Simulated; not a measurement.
Q: All-electron atom: Mt in [Rn] 5f14 6d7 7s2 (a chosen configuration; the ground configuration is not known). All-electron calculation, scalar-relativistic Kohn-Sham, PBE, spin-unpolarised, spherical densities, finite nucleus; Fermi nuclear charge, rms radius 6.02 fm (estimated from 0.836 A^(1/3) + 0.57 fm). Program: a radial shooting solver on a logarithmic mesh with Libxc functionals. Some entries of the table are withheld. Estimate them.

| orbital | occ. | eigenvalue (eV) | <r^2> (bohr^2) | <1/r> (bohr^-1) |
|---|---|---|---|---|
| 1s | 2 | (1) | 0.0001548 | 174.5 |
| 2s | 2 | -35843.12 | 0.002259 | 41.22 |
| 2p | 6 | -27454.37 | 0.002286 | 30.22 |
| 3s | 2 | -9527.380 | 0.01464 | 14.79 |
| 3p | 6 | -7279.494 | 0.01721 | 11.81 |
| 3d | 10 | -5832.186 | 0.01464 | 10.68 |
| 4s | 2 | -2673.116 | 0.06555 | 6.478 |
| 4p | 6 | -1944.802 | 0.08170 | 5.346 |
| 4d | 10 | -1393.598 | 0.08812 | 4.793 |
| 4f | 14 | -870.0468 | 0.08039 | 4.439 |
| 5s | 2 | -668.9930 | 0.2561 | 3.053 |
| 5p | 6 | -428.9179 | 0.3404 | 2.522 |
| 5d | 10 | -231.2546 | 0.4425 | 2.145 |
| 6s | 2 | -111.9989 | (2) | 1.358 |
| 6p | 6 | -50.6141 | 1.779 | 1.039 |
| 5f | 14 | -50.0111 | 0.7043 | 1.680 |
| 7s | 2 | -8.0896 | 8.245 | 0.4708 |
| 6d | 7 | -5.8951 | 4.688 | 0.6559 |

A: 
(1) 1s eigenvalue (eV): -178470.2
(2) 6s <r^2> (bohr^2): 1.113

The calculation behind this needed 0.2 s of wall time on one thread (processor not recorded).
